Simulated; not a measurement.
Results of a calculation; reference values are marked as such.
The fermium ion Fm4+, 96 electrons, occupied as [Rn] 5f10.

Code: a radial shooting solver on a logarithmic mesh with Libxc functionals. Model: Dirac Kohn-Sham, LDA (Slater exchange, VWN5 correlation), spin-unpolarised, spherical densities, point nucleus; open shells are shared between the two j in proportion to 2j + 1.

Energy parts (hartree):
part                       energy
total                 -34902.8725
kinetic                45254.3621
electron-nucleus      -92302.7862
Hartree                12688.2515
exchange-correlation    -542.6999

Orbitals (lengths in bohr, moments of r in powers of bohr; r(90%) holds 90 % of the orbital's charge):
orbital     occ.  eigenvalue (hartree)  r(90%)      <r^2>  small-component weight
1s1/2          2             -5237.248  0.0224  0.0002042                1.56e-01
2s1/2          2             -1011.944  0.0788   0.002967                3.74e-02
2p1/2          2             -978.0076  0.0677   0.002004                3.75e-02
2p3/2          4             -763.0196  0.0828   0.003161                3.05e-02
3s1/2          2             -263.2938   0.191    0.01930                1.30e-02
3p1/2          2             -247.9503   0.184    0.01719                1.29e-02
3p3/2          4             -197.3325   0.212    0.02322                1.08e-02
3d3/2          4             -174.0093   0.188    0.01723                1.07e-02
3d5/2          6             -164.2971   0.196    0.01881                1.03e-02
4s1/2          2             -71.46192   0.400    0.08803                4.86e-03
4p1/2          2             -64.40628   0.400    0.08692                4.76e-03
4p3/2          4             -50.65369   0.454     0.1127                3.95e-03
4d3/2          4             -39.74121   0.456     0.1097                3.73e-03
4d5/2          6             -37.30457   0.472     0.1175                3.55e-03
4f5/2          6             -22.91109   0.464     0.1062                3.21e-03
4f7/2          8             -22.23402   0.472     0.1098                3.13e-03
5s1/2          2             -17.79749   0.798     0.3585                1.70e-03
5p1/2          2             -14.88988   0.829     0.3822                1.59e-03
5p3/2          4             -11.29628   0.944     0.4960                1.29e-03
5d3/2          4              -7.09552    1.05     0.5967                1.07e-03
5d5/2          6              -6.56234    1.09     0.6427                1.00e-03
6s1/2          2              -3.86747    1.73      1.670                4.31e-04
6p1/2          2              -2.96940    1.92      2.020                3.55e-04
6p3/2          4              -2.34847    2.24      2.753                2.60e-04
5f5/2    4.28571              -1.93381    1.58      1.224                5.74e-04
5f7/2    5.71429              -1.85258    1.63      1.290                5.49e-04

The highest occupied level is 5f7/2 at -50.411 eV. Summed over all electrons, <r^2> = 44.55 bohr^2, which gives a Langevin (diamagnetic) susceptibility term of -35.3 x 10^-6 cm^3/mol. For comparison, the ionisation energy in NIST's Atomic Spectra Database is 55 eV (theoretical). In exact Kohn-Sham theory the highest level is minus the ionisation energy, but local and semilocal functionals leave it too shallow, through self-interaction and a potential that decays too fast; potentials with the right tail come closer.

Beside tabulated values, note that spin-unpolarised runs miss the spin-polarisation part of the exchange energy of open shells.

Timing: the calculation behind this took 0.2 s (wall time) on one thread (processor not recorded).
